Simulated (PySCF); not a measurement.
Bonds: Al1-C2, Al1-C3, Al1-P4, Al1-P10, P4-Si5, P4-Si6, P4-Al7, Al7-C8, Al7-C9, Al7-P10, P10-Si11, P10-Si12. C2 carries H13, H14, H15; C3 carries H16, H17, H18; Si5 carries H19, H20, H21; Si6 carries H22, H23, H24; C8 carries H25, H26, H27; C9 carries H28, H29, H30; Si11 carries H31, H32, H33; Si12 carries H34, H35, H36.

Geometry: PBE0-D3(BJ)/def2-SVP; GIAO shifts from PySCF 2.14, gas phase, non-relativistic, averaged over equivalent atoms.

At PBE/pcSseg-1 (pcSseg-2 on Al) (418 basis functions):
```
                                          atoms  δ (ppm)
                                        Al1/Al7    180.9
                                    C2/C3/C8/C9     -9.4
                                         P4/P10   -318.8
                              Si5/Si6/Si11/Si12    -81.4
H19/H20/H21/H22/H23/H24/H31/H32/H33/H34/H35/H36     4.33
H13/H14/H15/H16/H17/H18/H25/H26/H27/H28/H29/H30    -0.33
```

Referencing at the same level of theory: 27Al (σref 560.82) vs [Al(H2O)6]3+; 13C (σref 180.03) and 29Si (σref 334.61) and 1H (σref 31.20) against TMS; 31P (σref 295.64) vs H3PO4.

Question: Predict the values at B3LYP/pcSseg-1 (pcSseg-2 on Al) on the same geometry.

Answer: 
```
                                          atoms  δ at B3LYP/pcSseg-1 (pcSseg-2 on Al)  change
                                        Al1/Al7                                 187.3    +6.4
                                    C2/C3/C8/C9                                  -9.9    -0.5
                                         P4/P10                                -313.0    +5.8
                              Si5/Si6/Si11/Si12                                 -77.6    +3.8
H19/H20/H21/H22/H23/H24/H31/H32/H33/H34/H35/H36                                  4.14   -0.19
H13/H14/H15/H16/H17/H18/H25/H26/H27/H28/H29/H30                                 -0.39   -0.06
```

References, each an isolated molecule treated in the same way: [Al(H2O)6]3+ for 27Al (σref 571.15); 13C (σref 179.24) and 29Si (σref 337.86) and 1H (σref 31.38) against TMS; H3PO4 for 31P (σref 297.42).

The largest change is at Al1/Al7 (aluminium bonded to 2 C, 2 P). Cost: 418 basis functions.

Experimental scales use liquid or dissolved standards, which lie at an offset from isolated H3PO4.

Wall-clock times with 36 atoms in the input: B3LYP/pcSseg-1 Al:pcSseg-2 NMR shielding, 2.2 min; PBE/pcSseg-1 Al:pcSseg-2 NMR shielding, 2.2 min. They ran on 2 threads of Intel Xeon 6975P-C. The times give a sense of scale, and aren't a controlled comparison. The hosts were shared with other jobs.
